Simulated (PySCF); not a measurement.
Predicted microwave data (PBE0-D3(BJ)/def2-SVP geometry optimisation, gas phase (PySCF 2.14.0)) for one isomer of C2H7BF2Si:

```
Rotational constants : A = 3462, B = 2017, C = 1532 MHz
Dipole components    : |μa| = 1.24 D, |μb| = 0.81 D, |μc| = 0.82 D
Inertial defect      : -66.78 u·Å²
κ                    : -0.50
```

Task: Which candidate fits, each taken in the one conformer that was computed?
A. `[F:1][B:2]([F:3])[CH2:4][CH2:5][SiH3:6]` with F1–B2–C4–C5 25°, B2–C4–C5–Si6 71°
B. `[CH3:1][SiH2:2][CH2:3][B:4]([F:5])[F:6]` with C1–Si2–C3–B4 -60°, Si2–C3–B4–F5 -93°
C. `[CH3:1][CH2:2][SiH2:3][B:4]([F:5])[F:6]` with C1–C2–Si3–B4 -177°, C2–Si3–B4–F5 27°
D. `[CH3:1][C@@H:2]([SiH3:3])[B:4]([F:5])[F:6]` with C1–C2–B4–F5 160°

Result: D. It is C[C@@H]([SiH3])B(F)F, an asymmetric top, point group C1. The candidates at the same level (rigid rotor, commonest isotopes):

```tsv
SMILES	A (MHz)	B (MHz)	C (MHz)	μa (D)	μb (D)	μc (D)	Δ (u·Å²)	point group	rotor
CC[SiH2]B(F)F	6160	1241	1077	1.40	0.22	0.12	-19.95	C1	near-prolate asymmetric top
C[C@@H]([SiH3])B(F)F	3462	2017	1532	1.24	0.81	0.82	-66.78	C1	asymmetric top
FB(F)CC[SiH3]	4811	1394	1341	0.75	1.36	0.90	-90.53	C1	near-prolate asymmetric top
C[SiH2]CB(F)F	4250	1685	1415	1.28	0.13	0.96	-61.73	C1	asymmetric top
```

`CC[SiH2]B(F)F` has A 78 % too high; `C[SiH2]CB(F)F` has A 23 % too high; `FB(F)CC[SiH3]` has A 39 % too high. No structure here is proved a minimum.

Cost: 4 timed runs behind this (PBE0-D3(BJ)/def2-SVP geometry optimisation; inputs of 13 atoms) needed 40 s to 2.1 min of wall time each, on one thread of Arm Neoverse V1 or Arm Neoverse V2. The hosts were shared, so the times are rough.
